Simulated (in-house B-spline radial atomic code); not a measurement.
Successive ionisation energies of uranium; each step leads to the configuration of the next row (after the last: [Kr] 4d10 4f2). Dirac energy differences include first-order Breit, QED and recoil terms. NIST's values go from ground level to ground level; the uncertainty of those that are theory runs from under 0.1 % in few-electron ions to several per cent in heavy many-electron ones. Computed with a radial B-spline atomic code at the basis-set limit: Dirac-Hartree-Fock, average of the configuration, finite nuclei.

```
 ion           configuration  ionisation energy (eV)  tabulated value (eV)    tabulated kind  computed minus tabulated (eV)  highest orbital  largest mean radius (bohr)
U29+  [Kr] 4d10 4f14 5s2 5p1                   906.2                   970  tabulated theory                          -63.8            5p3/2                      0.6839
U30+      [Kr] 4d10 4f14 5s2                  1050.4                  1070  tabulated theory                          -19.6            5s1/2                     0.61599
U31+      [Kr] 4d10 4f14 5s1                  1089.1                  1110  tabulated theory                          -20.9            5s1/2                     0.61201
U32+          [Kr] 4d10 4f14                  1295.4                  1210  tabulated theory                           85.4            4f7/2                     0.35276
U33+          [Kr] 4d10 4f13                       ?                     ?  tabulated theory                              ?                ?                           ?
U34+          [Kr] 4d10 4f12                       ?                     ?  tabulated theory                              ?                ?                           ?
U35+          [Kr] 4d10 4f11                       ?                     ?  tabulated theory                              ?                ?                           ?
U36+          [Kr] 4d10 4f10                  1556.5                  1520  tabulated theory                           36.5            4f7/2                     0.34372
U37+           [Kr] 4d10 4f9                  1624.4                  1590  tabulated theory                           34.4            4f7/2                     0.34149
U38+           [Kr] 4d10 4f8                  1693.4                  1670  tabulated theory                           23.4            4f7/2                     0.33928
U39+           [Kr] 4d10 4f7                  1763.5                  1750  tabulated theory                           13.5            4f7/2                     0.33708
U40+           [Kr] 4d10 4f6                  1834.6                  1830  tabulated theory                            4.6            4f7/2                     0.33496
U41+           [Kr] 4d10 4f5                  1906.7                  1910  tabulated theory                           -3.3            4f7/2                     0.33329
U42+           [Kr] 4d10 4f4                  1979.9                  1990  tabulated theory                          -10.1            4f7/2                     0.33162
U43+           [Kr] 4d10 4f3                  2054.1                  2070  tabulated theory                          -15.9            4f7/2                     0.32996
```

Task: Fill in the row of U33+.

Result: ionisation energy (eV): 1359.1; tabulated value (eV): 1290; computed minus tabulated (eV): 69.1; highest orbital: 4f7/2; largest mean radius (bohr): 0.35048.

Task: Fill in the row of U34+.

Result: ionisation energy (eV): 1423.8; tabulated value (eV): 1370; computed minus tabulated (eV): 53.8; highest orbital: 4f7/2; largest mean radius (bohr): 0.34822.

Task: Fill in the row of U35+.

Result: ionisation energy (eV): 1489.6; tabulated value (eV): 1440; computed minus tabulated (eV): 49.6; highest orbital: 4f7/2; largest mean radius (bohr): 0.34597.

Where a p, d or f electron is removed, the computed value is a mean over both j, so part of the spin-orbit splitting enters the gap to the tabulated one, beside averaging over terms, missing correlation and the tabulated value's own uncertainty.

Cost: 16 timed runs behind this took 0.66 to 1.1 s of wall time each (median 0.91 s), on one thread (processor not recorded).
